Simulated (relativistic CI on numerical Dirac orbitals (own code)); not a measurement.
Radial Dirac CI calculation of Tb.

Command:

```sh
python run_levels.py task.json out
```

Input:

```
atom Tb  Z=65  charge=0  electrons=65
nucleus A=159  rms_radius_fm=5.0600
hamiltonian dirac-coulomb  breit=on  qed=on  c_scale=10
orbitals kli  potential=per-configuration
slater_scale 1
correlation none
mixing on
grid step=0.0125 r_max=259.4
scf mixing=0.4 start=green max_iterations=150 tolerance=2e-08 node_fill=0.05
configurations
  [Xe] 4f9 6s2
  [Xe] 4f10 6s
  [Xe] 4f11
end
```

Output:

```
SCF 1: [Xe] 4f9 6s2
 iter      energy (Ha)   residual   last orbital (Ha)
    1    -11228.522527   9.42e-01     -0.18832
    2    -11230.140960   2.67e-01     -0.16712
    3    -11230.311372   1.59e-01     -0.17074
    4    -11230.351483   4.01e-02     -0.17262
    5    -11230.360646   3.63e-02     -0.17439
    6    -11230.358536   1.17e-02     -0.17380
    7    -11230.357401   8.23e-04     -0.17333
    8    -11230.357254   1.34e-04     -0.17336
    9    -11230.357303   8.77e-05     -0.17335
   10    -11230.357289   1.40e-05     -0.17335
   11    -11230.357291   2.07e-07     -0.17335
   12    -11230.357291   5.93e-08     -0.17335
   13    -11230.357291   2.05e-09     -0.17335
SCF 2: [Xe] 4f10 6s
 iter      energy (Ha)   residual   last orbital (Ha)
    1    -11227.064693   1.40e+00     -0.18832
    2    -11184.028699   3.40e+00     -0.14866
    3    -11229.696607   7.01e-01     -0.25740
    4    -11230.076511   4.74e-01     -0.26484
    5    -11230.119745   4.31e-01     -0.24452
    6    -11230.169774   3.18e-01     -0.22538
    7    -11230.172319   3.09e-01     -0.21896
    8    -11230.194627   1.22e-01     -0.18939
    9    -11230.178153   2.88e-01     -0.21202
   10    -11189.126622   3.05e+00     -0.13448
   11    -11230.171465   3.05e-01     -0.19819
   12    -11230.184826   2.56e-01     -0.18871
   13    -11230.182748   2.64e-01     -0.19059
   14    -11230.184944   2.55e-01     -0.18840
   15    -11230.185027   2.55e-01     -0.18832
      ... 71 steps not shown
SCF 3: [Xe] 4f11
 iter      energy (Ha)   residual   last orbital (Ha)
   27    -11229.793703   7.98e-04     -0.80506
   28    -11229.793814   3.65e-04     -0.80518
   29    -11229.793767   7.57e-05     -0.80515
   30    -11229.793767   7.52e-05     -0.80515
   31    -11229.793777   2.03e-05     -0.80515
   32    -11229.793775   3.64e-07     -0.80515
   33    -11229.793775   4.26e-07     -0.80515
   34    -11229.793775   2.08e-06     -0.80515
   35    -11229.793775   1.13e-07     -0.80515
   36    -11229.793775   1.23e-07     -0.80515
   37    -11229.793775   4.24e-08     -0.80515
   38    -11229.793775   7.88e-09     -0.80515
orbital energies (Ha): 4d3/2 -5.5410  4d5/2 -5.5388  5s -1.5373  5p1/2 -0.9096  5p3/2 -0.9083  4f5/2 -0.3003  4f7/2 -0.2999  6s -0.1733
configuration averages (Ha): Dirac-Coulomb, Breit, QED
  4f9 6s2                     -11230.357291    0.102687    3.852714
  4f10 6s                     -11230.194873    0.102656    3.852306
  4f11                        -11229.793775    0.102639    3.852075
levels: no., configuration, term, J, E (cm-1), weight
   1 4f9 6s2                6H*  15/2             0.0  1.00
   2 4f9 6s2                6H*  13/2            27.9  1.00
   3 4f9 6s2                6H*  11/2            51.9  1.00
   4 4f9 6s2                6H*  9/2             72.2  1.00
   5 4f9 6s2                6H*  7/2             88.8  1.00
   6 4f9 6s2                6H*  5/2            101.6  1.00
   7 4f9 6s2                6F*  11/2          6884.9  1.00
   8 4f9 6s2                6F*  9/2           6904.9  1.00
   9 4f9 6s2                6F*  7/2           6921.2  1.00
  10 4f9 6s2                6F*  5/2           6933.9  1.00
  11 4f9 6s2                6F*  3/2           6943.0  1.00
  12 4f9 6s2                6F*  1/2           6948.4  1.00
  13 4f9 6s2                4I*  15/2         22673.5  1.00
  14 4f9 6s2                4I*  13/2         22695.0  1.00
lowest total energy -11226.658687 Ha
end: converged
```

Against the reference input this run has: speed of light × 10. The reference run ends at -11694.481632 Ha with Breit and QED terms. With a changed speed of light or nuclear radius the levels are not those of the real ion, and the QED model is not rescaled.

With so few configurations and no correlation, terms lie too far apart (by 10 to 50 % or more near neutrality), their order can be wrong, and levels of other configurations are missing. Terms and fine structure of an open d or f shell near neutrality can be off by tens of per cent either way.

Run time about 0.76 s of CPU on one thread of Neoverse-V1 (shared host).
